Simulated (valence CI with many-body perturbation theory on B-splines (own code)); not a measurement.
**Questions on No⁷¹⁺**

Computed by configuration interaction combined with many-body perturbation theory (CI+MBPT): three valence electrons over a frozen Dirac-Fock core [Ar] 3d10, radial functions for each j: 11 s, 11 p, 10 d, 8 f, 5 g, 2 h, with the one-electron correlation potential Σ1, the two-electron term Σ2, the three-electron term Σ3, Breit, model QED; selected CI, second order for the rest, scaled by the run's own slope (own B-spline code, finite nucleus).

No measured spectrum was set against this ion. As an estimate, large intervals hold to a few tenths of a per cent, small ones and those within an open d or f shell to about a per cent.

Levels are named by their leading jj configuration (3d3/2^4 stands for four electrons in 3d with j = 3/2), which in mixed levels can hold well under half, so a name can repeat and another be missing.

Rates and lifetimes use the calculated energies. Strong lines usually hold to 10 to 20 %, long lifetimes can be off by a factor of two.

(1) What is the ground level?

(2) Name the longest-lived excited levels whose lifetime is computed, and their main decay.

(3) How well does LS coupling describe the low levels?

(4) Where does the other parity begin?

(5) Among levels below 175.41 Ry, which E1 lines absorb most strongly from the ground level?

(6) What is the ionisation energy?

## Answers

(1) (4s^2 4p1/2) J=1/2, composition 100 % 4s2.4p 2P°, g = 0.649.

(2) (4s 4p3/2 4d5/2) J=9/2 at 120.22 Ry lives 867 ps, mostly by M1 to (4s 4p1/2 4d5/2) J=7/2; (4s^2 4p3/2) J=3/2 at 41.15 Ry lives 438 ps, mostly by E1 to (4s 4p1/2^2) J=1/2.

(3) Among the lowest 20 levels the leading LS term, summed over configurations, holds 64 % on average. For single configurations the figures are 64 % in LS and 98 % in jj coupling. Terms mix most in the J = 3/2 level at 74.16 Ry, where the leading one holds 32 %.

(4) At (4s 4p1/2^2) J=1/2, 13.21 Ry.

(5) to (4s^2 4d3/2) J=3/2 at 1.498 nm, f = 1.11; to (4s 4p1/2 4p3/2) J=3/2 at 1.657 nm, f = 0.579; to (4s 4p1/2 4p3/2) J=1/2 at 1.650 nm, f = 0.505.

(6) 5853.9 eV; NIST lists 5850 ± 60 eV (theoretical).

Cost: the run behind this took 2 min of wall time on one thread of Arm Neoverse V1. The host was shared with other jobs.
